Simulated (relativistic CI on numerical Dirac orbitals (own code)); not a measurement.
# One change at a time: Cn⁹³⁺

Base calculation: Dirac-Coulomb-Breit CI, KLI orbitals optimised for each configuration, model QED, unscaled Slater integrals.

Configuration list (outside the closed core [Ne]): 3s2.3p6.3d, 3s2.3p5.3d2, 3s.3p6.3d2, 3s2.3p6.4s, 3s2.3p6.4p, 3s2.3p6.4d, 3s2.3p5.3d.4s, 3s2.3p6.4f, 3s2.3p5.3d.4p, 3s2.3p5.3d.4d, 3s2.3p5.3d.4f, 3s2.3p6.5s, 3s.3p6.3d.4s, 3s2.3p6.5p, 3s2.3p6.5d, 3s2.3p6.5f, 3s2.3p6.5g, 3s.3p6.3d.4p, 3s.3p6.4s2, 3s2.3p5.3d.5s, 3p6.3d2.4p, 3p6.3d3, 3p5.3d4, 3p5.3d3.4s, 3p6.3d2.4s, 3p5.3d2.4s2. Double excitations out of closed p, d and f shells are left out; levels of such configurations are missing from the list, as are those of other unlisted configurations, and high levels can miss mixing partners. These lack a partner that the ground configuration has and come out too high: 3s2.3p5.3d.4p, 3s2.3p5.3d.4d, 3s2.3p5.3d.4f, 3s2.3p5.3d.5s.

The lowest level and the first level of each name with at least 55 % of one term (blank where a level has no safe partner in the second run):

```tsv
Level	Base (eV)	Shift (eV)
3s2.3p6.3d 2D_3/2	0.00	0.00
3s2.3p5.3d2 4D°_1/2	453.09	-1.80
3s2.3p6.3d 2D_5/2	523.96	-0.13
3s2.3p5.3d2 4G°_9/2	959.52	-1.86
3s2.3p5.3d2 2H°_11/2	975.94	-1.84
3s2.3p5.3d2 2G°_9/2	1007.52	-1.82
3s2.3p5.3d2 2F°_5/2	1050.68	-1.47
3s2.3p5.3d2 2P°_1/2	1060.19	-1.84
3s2.3p5.3d2 4G°_11/2	1480.48	-1.88
3s.3p6.3d2 4F_3/2	3781.14	-1.10
3s2.3p5.3d2 2H°_9/2	3888.30	-1.90
3s.3p6.3d2 4F_7/2	4298.58	-1.21
3s.3p6.3d2 4P_3/2	4317.00	-1.14
3s.3p6.3d2 2G_9/2	4325.49	-1.21
```

At this charge energies of transitions that change n are usually good to better than 1 %, and those within a shell (Δn = 0) to a few per cent.

(1) One thing was changed in a second run, which moved the levels as shown. Which?
A. Breit term removed
B. only the first 3 configurations
C. QED terms removed
D. P86 correlation estimate

Results:

(1) B. Only the first 3 configurations. With fewer configurations the levels that remain lose their mixing partners.

LS names give the leading component of a level, which can be under half, so a name can repeat, a term be missing and a line seem to break the LS rules.

Cost: of two timed runs behind this, the shorter needed 0.11 s of wall time and the longer 1.8 s, on one thread of Arm Neoverse V1. The hosts were shared with other jobs, which can slow a run.
